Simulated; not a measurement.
Task: Coulomb parameter of the 3d shell of the chromium ion Cr+ in the model configuration [Ar] 3d4 4s1, as a second difference U = [E(n + 1) + E(n - 1) - 2 E(n)] / (1)^2 with all orbitals relaxed. "Bare": the charge of the atom changes with n. "Screened": the 4s shell takes up the change at fixed total charge, which measures U(3d,3d) + U(4s,4s) - 2 U(3d,4s). Calculated with a radial shooting solver on a logarithmic mesh with Libxc functionals: scalar-relativistic Kohn-Sham, PBE, spin-unpolarised, spherical densities, finite nucleus; Fermi nuclear charge, rms radius 3.6452 fm. Estimate both.

Result: U(bare) = 12.889 eV, U(screened by 4s) = 2.941 eV, against the Slater integral F0(3d,3d) = 19.971 eV with frozen orbitals.

Run times: 5 timed runs behind this took 0.08 to 0.1 s of wall time each (median 0.09 s), on one thread (processor not recorded).
